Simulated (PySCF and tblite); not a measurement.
Results of a calculation; reference values are marked as such.
trans-azobenzene, C₁₂H₁₀N₂, numbered as in [cH:1]1[cH:2][cH:3][c:4](/[N:5]=[N:6]/[c:7]2[cH:8][cH:9][cH:10][cH:11][cH:12]2)[cH:13][cH:14]1.

Search: ETKDG, MMFF94s, GFN2-xTB, 90 starts; geometries at GFN2-xTB. Free energies are PBE0-D3(BJ)/def2-SVP single points with GFN2-xTB rigid-rotor and vibrational terms (modes under about 100 cm⁻¹ blended into free rotors). Symmetry numbers and mirror images are counted. Conformers within 3 kcal/mol (GFN2-xTB free energy) were kept, 8 at most. Codes: tblite and PySCF.

Torsions listed: C3–C4–N5–N6, N5–N6–C7–C8. Of a mirror pair one member is shown.

| conformer | shape | symmetry | E(GFN2) kcal/mol |
| --- | --- | --- | --- |
| 1 | -21°, 18° | Ci | 0.15 |
| 2 | 25°, -159° | C2 (pair) | 0.00 |

Which of these conformers is the most populated at 298.15 K, and with what share?

Conformer 1, about 81 %.

Give the DFT energies and free energies relative to the lowest, and all weights.


```
conformer       shape  E(DFT) kcal/mol  G(298.15 K) kcal/mol  weight %
        1   -21°, 18°             0.00                  0.00      81.0
        2  25°, -159°             0.66                  0.86      19.0
```

How does its share change from 180 K to 400 K?

From 90 % to 76 %; the mixing entropy goes from 0.78 to 1.43 cal/(mol K).

The run behind this (24 atoms in its input) needed 3 min (wall time) on one thread of Arm Neoverse V2. The host was shared with other jobs, which can slow a run.
